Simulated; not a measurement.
AgCOF⁻, that is Ag(CO)F with one electron more. Total charge -1; doublet. Geometry PBE-D4/def2-TZVP, that of the neutral singlet; atoms count from 1.

Cartesian coordinates in Å:
```
Ag 0.4957 -0.5137 -0.2611
C -0.7409 0.7926 0.4055
O -1.4874 1.5613 0.7959
F 1.7327 -1.8402 -0.9403
```

In the def2 sets Ag takes a core potential; there is no spin–orbit coupling. The highest occupied level of the charge -1 doublet lies above zero (up to 1.62 eV). By energy differences its removal costs 0.45 eV (vertical, to the charge 0 singlet, at PBE0-D4/def2-TZVPD); a positive level beside a positive removal energy at the same level points to self-interaction error.

Estimate the Mulliken populations from the PBE0/def2-TZVPD orbitals of the program.


| atom | charge (e) | spin (α − β) | d electrons |
| --- | --- | --- | --- |
| Ag1 | -0.22 | 0.27 | 9.59 |
| C2 | 0.33 | 0.55 | – |
| O3 | -0.37 | 0.21 | – |
| F4 | -0.74 | -0.03 | – |
Mulliken values and Mayer orders depend strongly on the basis. With diffuse functions, as here, like atoms can get unlike values, and bond orders can come out too low or too high.

Where does the spin sit?

Summed by element: Ag 0.27, C 0.55, O 0.21, F -0.03, of 1 unpaired in all. Largest on single atoms: C2 0.55, Ag1 0.27, O3 0.21.

And the Mayer bond orders between bonded heavy atoms (over 0.3)?

Ag1–C2 0.74 (1.92 Å); Ag1–F4 0.36 (1.94 Å); C2–O3 2.13 (1.14 Å).
